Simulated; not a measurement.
Harmonic frequencies (cm⁻¹) at PBE0-D4/def2-TZVP from the program: 199, 254, 286, 307, 346, 360, 412, 431, 441, 725, 729, 791, 834, 858, 911, 952, 965, 1571, 1576, 1579, 2183, 3605, 3606, 3617, 3703, 3704, 3716.

Each molecule was computed in one conformer, which needn't be the lowest.

Q: Which molecule is it?
A. `N[SiH](N)N`
B. `C=C[Si](F)(Cl)Cl`
C. `C[SiH2]O[SiH3]`
D. `CO[SiH](C)Cl`

A: A.

Wall times of runs on species here: PBE0-D4/def2-TZVP vibrational analysis (4 runs), 77 s to 6.1 min each. They ran on 2 to 4 threads of Arm Neoverse V1 or Intel Xeon 6975P-C (where recorded). Some shared hosts; development build.
